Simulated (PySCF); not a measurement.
Choosing a molecule for a target property.

All species are isolated and taken at one optimised geometry (atoms past krypton carry core potentials, spin–orbit coupling is left out); the electronic structure was computed with PySCF and density fitting.

The conformers computed, where there is a choice (atom-mapped SMILES and torsion angles):
- `[CH3:1][N:2]([CH3:3])[AlH2-:4][O+:5]([CH3:6])[CH3:7]`: C1–N2–Al4–O5 83°, N2–Al4–O5–C6 32°
- `[CH3:1][c:2]1[cH:3][cH:4][cH:5][cH:6][c:7]1[N:8]([CH3:9])[CH3:10]`: C6–C7–N8–C9 112°
- `[F:1][C:2]1=[CH:3][CH2:4][C@@H:5]1[C:6]([F:7])=[C:8]([F:9])[F:10]`: C4–C5–C6–F7 -51°
- `[CH3:1]/[CH:2]=[CH:3]/[CH2:4][CH2:5][CH3:6]`: C2–C3–C4–C5 -120°, C3–C4–C5–C6 65°
- `[NH2:1][CH2:2][GeH3:3]`: H–N1–C2–Ge3 -175°, H–N1–C2–Ge3 67°
- `[NH2:1][C:2](=[O:3])[N:4]1[N:5]=[CH:6][c:7]2[cH:8][cH:9][s:10][c:11]2[B:12]1[OH:13]`: N1–C2–N4–N5 0°, H–N1–C2–O3 180°, H–N1–C2–O3 -1°, H–O13–B12–C11 180°

Question: Wanted: smallest rotational constant below 1.2 GHz (PBE0-D3(BJ)/def2-SVP) and electronic spatial extent ⟨r²⟩ about the centre of nuclear charge above 1500 bohr² (CAM-B3LYP/def2-SVPD), at PBE0-D3(BJ)/def2-SVP geometries. Which candidate meets both?
A. `CC1=CC=CC=C1N(C)C`
B. `O=C1C=CC(=O)C1F`
C. `C[N]([AlH2-][O+](C)C)C`
D. `FC1=CC[C@@H]1C(F)=C(F)F`
E. `C[NH][GeH3]`
F. `CC1(C)CCC1`
G. `C/C=C/CCC`

Answer: A. Computed values:
| species | smallest rotational constant | electronic spatial extent ⟨r²⟩ about the centre of nuclear charge |
| --- | --- | --- |
| FC1=CC[C@@H]1C(F)=C(F)F | 0.770 GHz | 1493 bohr² |
| CC1=CC=CC=C1N(C)C | 0.822 GHz | 1509 bohr² |
| C[N]([AlH2-][O+](C)C)C | 1.107 GHz | 1249 bohr² |
| O=C1C=CC(=O)C1F | 1.365 GHz | 804 bohr² |
| C/C=C/CCC | 1.458 GHz | 896 bohr² |
| CC1(C)CCC1 | 2.840 GHz | 601 bohr² |
| C[NH][GeH3] | 3.446 GHz | 402 bohr² |

Question: Wanted: lowest singlet excitation above 6.3 eV (TDDFT CAM-B3LYP/def2-SVPD) and lowest triplet excitation (Tamm–Dancoff) above 7 eV (TDA CAM-B3LYP/def2-SVPD), at PBE0-D3(BJ)/def2-SVP geometries. Which candidate meets both?
A. `C[Se][Ag]<-[C-]#[O+]`
B. `[H][Ge]([H])([H])[NH]C`
C. `[CH2](N)[GeH3]`
D. `NC(=O)N1N=Cc2ccsc2B1O`
E. `Cc1ccccc1N(C)C`
F. `CC1(C)CCC1`
G. `[H][In]([H])([H])(<-[N]#CC)<-[N]#CC`

Answer: F. Computed values:
| species | lowest singlet excitation | lowest triplet excitation (Tamm–Dancoff) |
| --- | --- | --- |
| C[Se][Ag]<-[C-]#[O+] | 2.80 eV | 2.75 eV |
| NC(=O)N1N=Cc2ccsc2B1O | 4.79 eV | 3.26 eV |
| Cc1ccccc1N(C)C | 4.95 eV | 3.86 eV |
| [H][Ge]([H])([H])[NH]C | 5.49 eV | 5.19 eV |
| [CH2](N)[GeH3] | 6.12 eV | 5.84 eV |
| [H][In]([H])([H])(<-[N]#CC)<-[N]#CC | 6.48 eV | 6.12 eV |
| CC1(C)CCC1 | 8.16 eV | 7.99 eV |

Question: Wanted: dipole moment below 0.8 D (CAM-B3LYP/def2-SVPD) and HOMO–LUMO gap below 10 eV (CAM-B3LYP/def2-SVPD), at PBE0-D3(BJ)/def2-SVP geometries. Which candidate meets both?
A. `CC1(C)CCC1`
B. `Cc1ccccc1N(C)C`
C. `N[CH2][GeH3]`
D. `NC(=O)N1N=Cc2ccsc2B1O`
E. `C[Se][Ag]<-[C-]#[O+]`
F. `[GeH3][NH]C`
G. `FC1=CC[C@@H]1C(F)=C(F)F`

Answer: F. Computed values:
```
                species  dipole moment  HOMO–LUMO gap
             CC1(C)CCC1         0.02 D       10.97 eV
            [GeH3][NH]C         0.65 D        8.78 eV
         Cc1ccccc1N(C)C         0.97 D        8.06 eV
           N[CH2][GeH3]         1.63 D        9.41 eV
FC1=CC[C@@H]1C(F)=C(F)F         2.42 D        9.66 eV
  NC(=O)N1N=Cc2ccsc2B1O         4.55 D        7.48 eV
   C[Se][Ag]<-[C-]#[O+]         4.84 D        5.26 eV
```

Question: Wanted: HOMO energy above -6.9 eV (CAM-B3LYP/def2-SVPD) and static isotropic polarisability below 120 au (CAM-B3LYP/def2-SVPD), at PBE0-D3(BJ)/def2-SVP geometries. Which candidate meets both?
A. `C[Se][Ag]<-[C-]#[O+]`
B. `CC1(C)CCC1`
C. `O=C1C=CC(=O)C1F`
D. `[N](C)(C)[AlH2-][O+](C)C`
E. `[H][Ge]([H])([H])[NH]C`
F. `C1c2ccsc2B(N(C(N)=O)N=1)O`
G. `CC1=CC=CC=C1N(C)C`

Answer: A. Computed values:
| species | HOMO energy | static isotropic polarisability |
| --- | --- | --- |
| CC1(C)CCC1 | -9.64 eV | 71.0 au |
| O=C1C=CC(=O)C1F | -9.37 eV | 62.5 au |
| C1c2ccsc2B(N(C(N)=O)N=1)O | -8.19 eV | 130.5 au |
| [H][Ge]([H])([H])[NH]C | -7.76 eV | 54.2 au |
| CC1=CC=CC=C1N(C)C | -7.09 eV | 115.8 au |
| [N](C)(C)[AlH2-][O+](C)C | -6.95 eV | 94.9 au |
| C[Se][Ag]<-[C-]#[O+] | -6.77 eV | 92.7 au |

Wall times: PBE0-D3(BJ)/def2-SVP geometry optimisation (7 runs, 10 to 23 atoms), 17 s to 6.9 min each; TDDFT CAM-B3LYP/def2-SVPD (11 runs, 8 to 23 atoms), 24 s to 5.9 min each. They ran on one thread of various AMD EPYC, Arm Neoverse and Intel Xeon processors (where recorded). This isn't a like-for-like benchmark. Some hosts were shared, so the times are rough.
